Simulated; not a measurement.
All-electron atom: V I in [Ar] 3d3 4s2. Calculated with a radial shooting solver on a logarithmic mesh with Libxc functionals: scalar-relativistic Kohn-Sham, exchange-only r2SCAN, spin-polarised, spherical densities, finite nucleus; open shells are filled with parallel spins first; meta-GGA in the generalised Kohn-Sham scheme; Fermi nuclear charge, rms radius 3.6002 fm.

Radial electron density D(r) = 4 pi r^2 rho(r):

```
   r/bohr * D(r) (the largest magnitude, 29.8, reaches the edge; | marks zero)
 0.002896 | *
 0.003318 | *
 0.003832 |  *
  0.00439 |  *
  0.00507 |   *
 0.005809 |    *
 0.006655 |      *
 0.007686 |       *
 0.008805 |         *
  0.01017 |            *
  0.01165 |               *
  0.01346 |                  *
  0.01542 |                      *
  0.01766 |                          *
   0.0204 |                               *
  0.02337 |                                   *
  0.02699 |                                        *
  0.03092 |                                            *
  0.03571 |                                               *
  0.04091 |                                                 *
  0.04687 |                                                  *
  0.05413 |                                                 *
  0.06201 |                                              *
  0.07162 |                                           *
  0.08205 |                                        *
  0.09476 |                                      *
   0.1086 |                                     *
   0.1244 |                                       *
   0.1436 |                                           *
   0.1646 |                                                *
   0.1901 |                                                     *
   0.2178 |                                                      *
   0.2515 |                                                   *
   0.2881 |                                             *
   0.3301 |                                    *
   0.3812 |                          *
   0.4368 |                   *
   0.5044 |                *
   0.5779 |                *
   0.6674 |                  *
   0.7646 |                    *
    0.876 |                    *
    1.012 |                  *
    1.159 |              *
    1.339 |          *
    1.534 |      *
    1.771 |    *
    2.029 |  *
    2.325 | *
    2.685 | *
    3.076 | *
    3.552 |*
     4.07 |*
      4.7 |*
    5.385 *
    6.169 *
    7.125 *
    8.163 *
    9.427 *
     10.8 *
    12.47 *
```

D(r) has 3 maxima, at r = 0.0458, 0.214, 0.822 bohr, and minima at 0.103, 0.529 bohr, inside which lie 2.14, 10.46 electrons.

Time and hardware: the calculation behind this took 0.15 s of wall time on one thread of Arm Neoverse V2. The host was shared with other jobs, which can slow a run.
